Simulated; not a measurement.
Input file:

```yaml
crystal:
  periodic: [false, false, false]
  atoms:
    - { symbol: B, position_ang: [-0.2567, 1.5139, -0.0824] }
    - { symbol: O, position_ang: [0.8702, 0.9073, 0.4731] }
    - { symbol: Al, position_ang: [0.7156, -0.8449, -0.0618] }
    - { symbol: O, position_ang: [-0.075, -2.0418, 0.9996] }
    - { symbol: H, position_ang: [-0.2434, 2.0626, -1.1762] }
    - { symbol: H, position_ang: [-1.3005, 1.6545, 0.5375] }
    - { symbol: H, position_ang: [1.4287, -1.3163, -1.4223] }
    - { symbol: H, position_ang: [-1.0467, -1.9923, 0.6768] }
basis:
  gaussian: { orbitals: def2-SVP }
hamiltonian:
  xc: pbe0
relax:
  f_tol: 0.02
  max_steps: 50
output:
  orbitals: {}
```

Command:

```bash
$ dft run input.yaml --threads 1 --pin off --max-ram 2048MiB --backend cpu --events-out ev --progress --plain --runs-dir out
```

Hardware: 1 thread of Arm Neoverse N1, with other jobs on the host.

Question: Roughly how long does this run take, and how much memory?

Answer: 82 s, with a peak of 0.15 GiB, for 17 ionic steps.
